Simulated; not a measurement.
CH6AlBClGa (`[CH3][Al]([GaH2])[BH]Cl`) at its PBE0-D4/def2-TZVP geometry, where that method's forces vanish. The species carries charge 0 and has multiplicity 1.

```tsv
atom	x (Å)	y (Å)	z (Å)
C1	0.487	-1.842	-0.472
Al2	-0.062	0.007	-0.091
Ga3	-0.862	0.756	2.182
B4	0.078	1.472	-1.630
Cl5	1.589	2.366	-1.749
H6	0.489	-2.493	0.404
H7	1.490	-1.854	-0.910
H8	-0.184	-2.282	-1.218
H9	0.109	1.313	3.301
H10	-2.386	0.737	2.609
H11	-0.747	1.821	-2.426
```

Problem. For each bond, give half the difference of the two atoms' forces along it (eV/Å; positive pushes the atoms apart) under PBE-D4, r2SCAN-D4, B3LYP-D4, ωB97M-V in def2-TZVPP. (Estimate.)

Solution. The program gave:
| bond | length (Å) | PBE-D4 | r2SCAN-D4 | B3LYP-D4 | ωB97M-V |
| --- | --- | --- | --- | --- | --- |
| C1–Al2 | 1.965 | 0.07 | 0.04 | 0.07 | 0.01 |
| C1–H6 | 1.091 | 0.09 | -0.02 | -0.04 | -0.03 |
| C1–H7 | 1.095 | 0.11 | -0.01 | -0.04 | -0.03 |
| C1–H8 | 1.096 | 0.11 | -0.01 | -0.04 | -0.04 |
| Al2–Ga3 | 2.523 | -0.09 | -0.03 | -0.01 | -0.03 |
| Al2–B4 | 2.130 | -0.13 | -0.04 | -0.05 | 0.02 |
| Ga3–H9 | 1.582 | 0.08 | -0.06 | 0.01 | -0.07 |
| Ga3–H10 | 1.583 | 0.08 | -0.06 | 0.01 | -0.07 |
| B4–Cl5 | 1.760 | 0.16 | 0.15 | 0.24 | 0.13 |
| B4–H11 | 1.198 | 0.10 | -0.04 | -0.16 | -0.16 |

B3LYP here is the variant with VWN-RPA as its local correlation; programs differ in this.

Wall times of runs on this molecule (11 atoms): PBE-D4/def2-TZVPP single point, 3.4 s; PBE0-D4/def2-TZVPP single point, 5 s; B3LYP-D4/def2-TZVPP single point, 8 s; B97M-V/def2-TZVPP single point, 14 s; PBE0-D4/def2-TZVP vibrational analysis, 3.8 min; PBE0-D4/def2-TZVP relaxation, 4.6 min. They ran on 4 threads of Arm Neoverse V1. The hosts were shared, so the times are rough. The program was a development build.
